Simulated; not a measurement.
Isomers of C2H3NSe, relaxed with PBE0-D4/def2-TZVP; electronic energies, one conformer each and not always the lowest. Functionals use def2-TZVPP; CBS adds triple-zeta CCSD(T) − MP2 to the MP2 limit of def2-TZVPP and def2-QZVPP.

Outer-core shells of Se are correlated without core-valence functions. Scalar relativity is left out up to krypton. Spin–orbit coupling is left out.

(1) Order them by energy at frozen-core CCSD(T)/CBS, lowest first. (Estimate.)
A. `C1=NC[Se]1`
B. `CN=C=[Se]`
C. `N#CC[SeH]`
D. `[SeH]C1=NC1`

(2) How do MP2/CBS(def2), r2SCAN-D4, ωB97M-V, B3LYP-D4 place them (kJ/mol, against `CN=C=[Se]`)? (Estimate.)

Answers

(1) B (0.0 kJ/mol), C (4.1 kJ/mol), A (76.3 kJ/mol), D (158.9 kJ/mol).

(2) Computed: 
```tsv
isomer	MP2/CBS(def2)	r2SCAN-D4	ωB97M-V	B3LYP-D4
`C1=NC[Se]1`	87.5	93.9	80.5	101.1
`N#CC[SeH]`	14.6	33.5	5.7	24.7
`[SeH]C1=NC1`	168.4	167.3	155.7	175.5
```

B3LYP here is the variant with VWN-RPA as its local correlation; programs differ in this.

Wall-clock times of runs on species here (7 atoms): PBE0-D4/def2-TZVPP single point (4 runs), 2.6 to 3.3 s each; PBE0-D4/def2-TZVP vibrational analysis (4 runs), 93 s to 1.9 min each. They ran on 2 threads of Arm Neoverse V1 or Arm Neoverse V2. The hosts were shared, and the program was a development build.
